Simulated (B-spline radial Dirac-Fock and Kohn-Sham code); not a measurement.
## Subshell photoionisation cross sections of Db⁴⁺ against photon energy

System: Db⁴⁺, configuration [Rn] 5f14 6d1 (predicted ground configuration).

Level of theory: a relativistic central-field model (Hartree-Slater potential of the initial state, Latter tail, multipole expansion of the photon field, Dirac-Fock thresholds); a B-spline atomic structure program. Values are in kb; a dash marks an energy below the computed threshold. Values for outer subshells far above threshold carry numerical ripple of a few per cent.

```tsv
hν (eV)	3s	3p1/2	3d3/2	4s	5d5/2
388	–	–	–	–	164
400	–	–	–	–	164
600	–	–	–	–	169
1486.9	–	–	–	–	76.1
1900	–	–	–	–	52.2
2984.4	–	–	–	11.5	23.2
4070	–	–	–	7.73	12.1
6000	–	–	90.7	4.46	4.94
7340	–	–	52.3	3.28	2.98
8047.8	–	9.88	40.3	2.82	2.34
87800	0.0948	0.0996	0.0139	0.0271	0.000977
```

At 87800 eV the multipoles beyond E1 give 3.8 % of 3s, 18.3 % of 3p1/2, 46.2 % of 3d3/2, 4.2 % of 4s, 48.3 % of 5d5/2.
